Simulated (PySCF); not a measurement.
Compound: C5H4F2.
SMILES with atom numbers: `[CH:1]#[C:2]/[C:3](=[CH:4]/[F:5])[CH2:6][F:7]` (hydrogens: H8 on C1; H9 on C4; H10, H11 on C6)

Level of theory: PBE0-D3(BJ)/def2-SVP geometry optimisation, gas phase (PySCF).

Problem. Give the optimised bond lengths and angles.

Solution. 
```json
{"bond": "C1≡C2", "length (pm)": "121.3"}
{"bond": "C2–C3", "length (pm)": "142.5"}
{"bond": "C3=C4", "length (pm)": "134.2"}
{"bond": "C4–F5", "length (pm)": "132.3"}
{"bond": "C3–C6", "length (pm)": "150.3"}
{"bond": "C6–F7", "length (pm)": "136.9"}
{"bond": "C1–H8", "length (pm)": "107.4"}
{"bond": "C4–H9", "length (pm)": "109.3"}
{"bond": "C6–H10, C6–H11", "length (pm)": "110.2"}
```

Bonds in one row agree within 1 pm and their mean is given. A selection of angles:
```json
{"angle": "C2–C1–H8", "degrees": "179.6"}
{"angle": "C1–C2–C3", "degrees": "178.2"}
{"angle": "C2–C3–C4", "degrees": "119.7"}
{"angle": "C2–C3–C6", "degrees": "118.5"}
{"angle": "C4–C3–C6", "degrees": "121.7"}
{"angle": "C3–C4–F5", "degrees": "122.1"}
{"angle": "C3–C4–H9", "degrees": "124.4"}
{"angle": "F5–C4–H9", "degrees": "113.5"}
{"angle": "C3–C6–F7", "degrees": "110.6"}
{"angle": "C3–C6–H10", "degrees": "109.7"}
{"angle": "F7–C6–H10", "degrees": "108.3"}
{"angle": "F7–C6–H11", "degrees": "109.3"}
{"angle": "H10–C6–H11", "degrees": "109.0"}
```

Dihedral angles: C2–C3–C4–F5 180° (antiperiplanar); C2–C3–C6–F7 59° (synclinal). The mirror-image conformer, all signs reversed, is as good.

Of the pairs four or more bonds apart, F5···H11 is among the closest relative to their van der Waals radii: 2.38 Å, 89 % of the sum of Bondi's values. The 4 C–C bonds span 1.213 Å (C1≡C2, drawn triple) to 1.503 Å (C3–C6, drawn single), a spread of 0.290 Å. The C–F distances run from 1.323 Å (C4–F5, drawn single) to 1.369 Å (C6–F7, drawn single), a spread of 0.046 Å.

Point group: C1 (no symmetry element, even within 0.4 Å). Whether it is a minimum is left open (no frequencies). One conformer, not necessarily the lowest.

Cost: the PBE0-D3(BJ)/def2-SVP geometry optimisation behind this (11 atoms in its input) took 41 s (wall time) on one thread of Arm Neoverse V1, with a peak memory of 0.51 GiB. The host was shared, so the time is rough.
